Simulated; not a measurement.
Values are calculated unless marked as measured or tabulated.
Bh3+, 104 electrons, occupied as [Rn] 5f14 6d(up 2, down 2) (spins set by hand, not the high-spin state). Level of theory: scalar-relativistic Kohn-Sham, PBE, spin-polarised, spherical densities, point nucleus (a radial shooting solver on a logarithmic mesh with Libxc functionals). Some entries of the table are withheld. Estimate them.

orbital  occ.  eigenvalue (eV)  <r> (bohr)
1s          2        -170824.1     0.01062
2s          2        -34034.52         (1)
2p          6        -26234.74     0.04412
3s          2        -9014.923      0.1161
3p          6        -6922.563      0.1247
3d         10        -5555.997      0.1146
4s          2              (2)      0.2482
4p          6        -1845.685      0.2758
4d         10        -1324.973      0.2847
4f         14              (3)      0.2720
5s          2        -640.5413         (4)
5p          6        -419.2699      0.5697
5d         10              (5)      0.6490
6s          2        -127.1051       1.047
6p          6         -72.2163       1.319
5f         14         -64.9885      0.8285
6d          4              (6)       1.901

Answer. 
(1) 2s <r> (bohr): 0.04463
(2) 4s eigenvalue (eV): -2522.534
(3) 4f eigenvalue (eV): -823.0322
(4) 5s <r> (bohr): 0.4952
(5) 5d eigenvalue (eV): -234.4012
(6) 6d eigenvalue (eV): -30.8376

Timing: the run behind this took 0.34 s (wall time) on one thread (processor not recorded).
